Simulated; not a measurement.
Values are calculated unless marked as measured or tabulated.
Q: These are the eigenvalues of the occupied orbitals of an atom or ion with whole-number occupations (eV). Level of theory: scalar-relativistic Kohn-Sham, LDA (Slater exchange, Perdew-Zunger correlation), spin-polarised, spherical densities, point nucleus (a radial shooting solver on a logarithmic mesh with Libxc functionals).

1s up: -104190.3
1s down: -104190.2
2s up: -19169.33
2s down: -19169.31
2p up: -16154.38
2p down: -16154.36
3s up: -4773.352
3s down: -4773.329
3p up: -3926.892
3p down: -3926.867
3d up: -3142.733
3d down: -3142.709
4s up: -1188.943
4s down: -1188.908
4p up: -912.0561
4p down: -912.0186
4d up: -616.8841
4d down: -616.8433
4f up: -297.6199
4f down: -297.5771
5s up: -267.2576
5s down: -267.1678
5p up: -184.2585
5p down: -184.1580
5d up: -93.8084
5d down: -93.6401
6s up: -58.9920
6s down: -58.4347
6p up: -39.5714
6p down: -38.9721

Which element is it, and in what charge state? The configuration may be excited. Open shells, if any, are filled with parallel spins first.

A: Z = 88, radium, charge +3: Ra3+ in [Hg] 6p5. The list shows which subshells hold electrons but not how many an open one holds; the 1s level, -3828.9 hartree, gives Z - s = 87.5 by -(Z - s)^2/2, which with screening and relativity narrows Z to a few neighbours, and the depths of the outer levels then fix element, charge and occupations together.

Time and hardware: the calculation behind this took 0.34 s (wall time) on one thread (processor not recorded).
